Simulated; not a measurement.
[Co(tn)2]2+ (C₆H₂₀CoN₄²⁺), relaxed as a doublet with UKS PBE-D4/def2-SVP, starting from the PBE-D4/def2-SVP geometry of the charge +2 quartet. Force threshold 0.03 eV/Å.

At PBE0-D4/def2-TZVP a quartet of charge 2 lies 0.49 eV below the doublet, each at its own geometry.

Start:

```xyz
31

Co   -0.136    0.354   -0.025
N    -0.607   -0.931    1.498
C    -1.681   -1.906    1.104
C    -2.960   -1.218    0.627
C    -2.888   -0.500   -0.720
N    -2.038    0.739   -0.675
H     0.206   -1.461    1.854
H    -0.940   -0.405    2.325
H    -1.265   -2.559    0.308
H    -1.910   -2.564    1.967
H    -3.739   -2.003    0.538
H    -3.346   -0.531    1.413
H    -3.911   -0.228   -1.054
H    -2.466   -1.168   -1.500
H    -2.499    1.423   -0.050
H    -2.069    1.194   -1.604
N     1.137   -0.446   -1.415
C     2.568   -0.410   -0.956
C     3.044    1.000   -0.609
C     2.451    1.631    0.650
N     0.996    1.976    0.499
H     0.899   -1.417   -1.679
H     1.073    0.075   -2.307
H     2.656   -1.083   -0.077
H     3.216   -0.838   -1.749
H     4.143    0.948   -0.462
H     2.913    1.679   -1.482
H     3.018    2.549    0.911
H     2.544    0.943    1.517
H     0.914    2.718   -0.218
H     0.675    2.437    1.368
```

| step | energy (eV) | largest force component (eV/Å) | SCF passes |
| --- | --- | --- | --- |
| 1 | -50087.2150 | 0.196 | 76 |
| 2 | -50087.2277 | 0.106 | 39 |
| 3 | -50087.2361 | 0.047 | 36 |
| 4 | -50087.2405 | 0.078 | 39 |
| 5 | -50087.2516 | 0.145 | 43 |
| 6 | -50087.2851 | 0.257 | 42 |
| 7 | -50087.3641 | 0.404 | 36 |
| 8 | -50087.4854 | 0.347 | 42 |
| 9 | -50087.6192 | 0.270 | 65 |
| 10 | -50087.7058 | 0.424 | 41 |
| 11 | -50087.7742 | 0.208 | 37 |
| 12 | -50087.8112 | 0.436 | 36 |
| 13 | -50087.8355 | 0.297 | 36 |
| 14 | -50087.8587 | 0.158 | 39 |
| 15 | -50087.8858 | 0.309 | 52 |
| 16 | -50087.9668 | 0.301 | 42 |
| 17 | -50087.9974 | 0.135 | 32 |
| 18 | -50088.0180 | 0.203 | 33 |
| 19 | -50088.0289 | 0.176 | 33 |
| 20 | -50088.0360 | 0.073 | 33 |
| 21 | -50088.0386 | 0.056 | 33 |
| 22 | -50088.0392 | 0.037 | 35 |
| 23 | -50088.0395 | 0.014 | 35 |

Force components are those of the run's own axes.

End:

```xyz
31

Co    0.000   -0.003   -0.010
N    -0.654   -1.718    0.738
C    -1.966   -2.148    0.144
C    -3.095   -1.200    0.525
C    -2.905    0.239    0.063
N    -1.664    0.852    0.648
H     0.016   -2.495    0.612
H    -0.769   -1.673    1.767
H    -1.833   -2.193   -0.958
H    -2.203   -3.178    0.483
H    -4.037   -1.585    0.084
H    -3.261   -1.227    1.626
H    -3.787    0.850    0.348
H    -2.815    0.297   -1.043
H    -1.741    0.801    1.681
H    -1.697    1.868    0.461
N     1.671   -0.853   -0.655
C     2.901   -0.237   -0.051
C     3.095    1.203   -0.510
C     1.958    2.149   -0.146
N     0.655    1.713   -0.756
H     1.705   -1.869   -0.470
H     1.761   -0.800   -1.687
H     2.795   -0.296    1.053
H     3.790   -0.844   -0.323
H     4.029    1.591   -0.054
H     3.278    1.232   -1.609
H     2.197    3.178   -0.484
H     1.810    2.196    0.954
H     0.785    1.663   -1.784
H    -0.020    2.487   -0.644
```

By distances, no bond broke or formed. The bond that changes most is Co1–N2, from 2.05 to 1.98 Å (atoms count from 1). A close non-bonded pair moves further: H16–H31, from 4.23 to 2.10 Å.

No frequencies were taken in this run, so the end may be a saddle point.

It took 2.7 min on 2 threads of AMD EPYC 7R13 on a shared host and a share (18 GiB) of an NVIDIA H100 80GB HBM3, peak host memory 0.92 GiB.
